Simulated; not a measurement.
Total energies of Ru(C5H4COMe)2 (C14H14O2Ru) from the program at r2SCAN-D4/def2-TZVP, gas phase (1 Eh = 27.2114 eV = 2625.5 kJ/mol). The reference geometry is relaxed at PBE-D4/def2-SVP.

| atom | x (Å) | y (Å) | z (Å) |
| --- | --- | --- | --- |
| Ru1 | 0.018 | 0.005 | 0.003 |
| C2 | 0.366 | -1.456 | -1.556 |
| C3 | 0.052 | -1.122 | -2.974 |
| C4 | 1.152 | -0.454 | -3.782 |
| O5 | -1.046 | -1.380 | -3.454 |
| C6 | -0.605 | -1.987 | -0.621 |
| C7 | 0.027 | -2.084 | 0.664 |
| C8 | 1.386 | -1.616 | 0.540 |
| C9 | 1.601 | -1.223 | -0.827 |
| H10 | 0.765 | -0.195 | -4.784 |
| H11 | 1.516 | 0.460 | -3.269 |
| H12 | 2.022 | -1.135 | -3.889 |
| H13 | -1.633 | -2.261 | -0.881 |
| H14 | -0.448 | -2.442 | 1.586 |
| H15 | 2.131 | -1.581 | 1.344 |
| H16 | 2.541 | -0.845 | -1.248 |
| C17 | -0.976 | 1.276 | 1.446 |
| C18 | -1.505 | 0.697 | 2.712 |
| C19 | -0.549 | 0.633 | 3.891 |
| O20 | -2.660 | 0.293 | 2.786 |
| C21 | -1.718 | 1.305 | 0.202 |
| C22 | -0.858 | 1.839 | -0.814 |
| C23 | 0.420 | 2.144 | -0.215 |
| C24 | 0.355 | 1.796 | 1.179 |
| H25 | -1.042 | 0.118 | 4.735 |
| H26 | 0.382 | 0.098 | 3.613 |
| H27 | -0.255 | 1.656 | 4.206 |
| H28 | -2.756 | 0.973 | 0.090 |
| H29 | -1.122 | 1.979 | -1.869 |
| H30 | 1.285 | 2.581 | -0.729 |
| H31 | 1.158 | 1.929 | 1.914 |

```csv
state,geometry,energy (Eh)
charge 0 singlet,reference,-787.28827
charge 1 doublet,reference,-787.00964
charge -1 doublet,reference,-787.29739
charge 0 triplet,relaxed at PBE-D4/def2-SVP,-787.20625
free Ru atom (quintet),–,-94.83724
free C atom (triplet),–,-37.83292
free O atom (triplet),–,-75.05861
free H atom (doublet),–,-0.49993
```

In the def2 sets Ru takes a core potential; there is no spin–orbit coupling. Single mean-field runs in def2-TZVP are fitted with def2-universal-jkfit.

Q: Work out the vertical ionisation energy to the doublet.

A: E(charge 1 doublet) − E(charge 0 singlet) = -787.00964 − (-787.28827) = 0.27863 Eh = 7.58 eV. For comparison, −ε of the highest occupied level is 5.45 eV at this level, 2.13 eV less.

Q: Work out the vertical electron affinity, to the doublet.

A: E(charge 0 singlet) − E(charge -1 doublet) = -787.28827 − (-787.29739) = 0.00912 Eh = 0.25 eV. The basis lacks diffuse functions, which makes affinities too small.

Q: Give the fundamental gap IE − EA, the Mulliken electronegativity (IE + EA)/2 and the hardness (IE − EA)/2.

A: From the values in Eh: IE − EA = 0.27863 − 0.00912 = 0.26951 Eh = 7.33 eV; (IE + EA)/2 = 3.92 eV; (IE − EA)/2 = 3.67 eV. The HOMO–LUMO gap of the same run is 3.26 eV, 4.07 eV smaller than the fundamental gap.

Q: Which of the charge 0 states is lowest, and how far above it are the others?

A: The singlet. triplet: -787.20625 − (-787.28827) = 0.08202 Eh = 215.3 kJ/mol. A quintet, which d6 allows, wasn't run and may lie lower.

Q: What is the binding energy per atom against free atoms?

A: Atoms: 1 × (-94.83724) + 14 × (-37.83292) + 2 × (-75.05861) + 14 × (-0.49993) = -781.61436 Eh. Binding: -781.61436 − (-787.28827) = 5.67391 Eh = 154.40 eV, or 4.98 eV for each of 31 atoms (no zero-point energy, no counterpoise term).

At r2SCAN-D4/def2-TZVP the highest occupied level of the charge -1 doublet lies above zero (up to 1.74 eV). Energy differences disagree on whether the electron is bound (positive means bound): 0.25 eV (vertical, to the charge 0 singlet, at r2SCAN-D4/def2-TZVP), but -0.07 eV at B2PLYP/def2-TZVP.

Cost: 4 timed runs behind this (r2SCAN-D4/def2-TZVP single point; inputs of 31 atoms) took 7 to 10 s of wall time each, on one NVIDIA H100 GPU, with 2 threads of AMD EPYC 7R13. Launch command: `dft run in.yaml --threads 2 --pin off --events-out ev --progress --plain --max-ram 22528MiB --backend cuda --devices 0, --max-vram 18GiB`. The hosts and some GPUs were shared with other jobs. The program was a development build.
